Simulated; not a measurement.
Cost and result for the atomization energy of `C=C1[SiH2][Se]1` (8 atoms, 8 bonds).

```xyz
8

C     0.271   -1.585   -0.084
C     0.093   -0.286   -0.250
Si   -0.286    1.384    0.334
Se    0.195    0.886   -1.807
H     0.532   -2.251   -0.900
H     0.158   -2.025    0.901
H    -1.679    1.746    0.679
H     0.715    2.132    1.127
```

Total charge 0; spin multiplicity 1. Correlated methods include outer-core shells of Se, which these sets cover unevenly. Scalar relativity is left out up to krypton. The geometry is a stationary point of PBE0-D4/def2-TZVP. Program: an electronic-structure code. All runs use 2 threads of an Arm Neoverse V1 on a shared host. Times are those of one run each, without the atoms' runs, and a repeat can differ threefold. Electronic energies, without spin–orbit coupling; frozen cores. CCSD(T)/CBS adds CCSD(T) − MP2 in def2-TZVPP to the MP2 limit, and its time is that of the two runs behind it. T1 = 0.013; the RHF reference is unstable towards UHF. With those shells the extrapolation isn't a true limit.

CCSD(T)/CBS is a level of theory with its own doubt, some kJ/mol a heavy atom from the limit and from the frozen cores, so smaller differences don't rank the functionals.

| level | functions | atomization (kcal/mol) | difference from CCSD(T)/CBS | per bond |
| --- | --- | --- | --- | --- |
| MP2/def2-QZVPP | 393 | 693.0 | 4.5 | 0.6 |
| ωB97M-V/def2-TZVPP (with forces) | 208 | 686.5 | -2.0 | -0.2 |
| CCSD(T)/def2-TZVPP | 208 | 668.1 | -20.4 | -2.5 |
| r2SCANh-D4/def2-TZVPP | 208 | 688.3 | -0.2 | 0.0 |
| BHLYP-D4/def2-TZVPP | 208 | 665.4 | -23.1 | -2.9 |
| PBE-D4/def2-TZVPP (with forces) | 208 | 706.4 | 17.9 | 2.2 |
| PBE0-D4/def2-TZVPP | 208 | 692.5 | 4.0 | 0.5 |
| CAM-B3LYP-D4/def2-TZVPP | 208 | 684.8 | -3.7 | -0.5 |
| LDA (SPW92)/def2-TZVPP | 208 | 792.4 | 103.9 | 13.0 |
| CCSD(T)/CBS(def2) | – | 688.5 | 0.0 | 0.0 |
| r2SCAN-D4/def2-TZVPP (with forces) | 208 | 693.5 | 5.0 | 0.6 |
| BLYP-D4/def2-TZVPP | 208 | 687.3 | -1.2 | -0.2 |
| CCSD(T)/def2-SVP | 98 | 643.0 | -45.5 | -5.7 |

Q: Order the runs by time, with rough figures. (Estimate.)

A: Computed: LDA (SPW92)/def2-TZVPP 2.1 s; BLYP-D4/def2-TZVPP 3.8 s; PBE-D4/def2-TZVPP (with forces) 4.3 s; PBE0-D4/def2-TZVPP 6 s; BHLYP-D4/def2-TZVPP 6 s; CAM-B3LYP-D4/def2-TZVPP 6.5 s; CCSD(T)/def2-SVP 7.5 s; r2SCAN-D4/def2-TZVPP (with forces) 9.5 s; r2SCANh-D4/def2-TZVPP 11 s; ωB97M-V/def2-TZVPP (with forces) 21 s; MP2/def2-QZVPP 39 s; CCSD(T)/def2-TZVPP 2.8 min; CCSD(T)/CBS(def2) 3.4 min.

From r2SCAN to r2SCAN0 (25 % exact exchange), in def2-TZVPP and without D4, the atomization energy moves by −12.6 kcal/mol: exact exchange takes away binding that semilocal exchange gives to molecules. The D4 term adds +7.9 kcal/mol with B3LYP and +4.1 kcal/mol with PBE0; it sums over pairs of atoms, weighted by their polarisabilities, and B3LYP, whose exchange is more repulsive, gets the larger term. Leaving LDA and LC-ωPBE aside and taking each functional with its dispersion term where it has one, the values spread over 41.1 kcal/mol, from BHLYP-D4 to PBE-D4. LDA lies +90.8 kcal/mol from PBE without D4, its usual overbinding.

B3LYP here is the variant with VWN-RPA as its local correlation; programs differ in this.

For some Ge, Se and Sn compounds the MP2-based and the directly extrapolated limit differ by 10 to 25 kJ/mol.
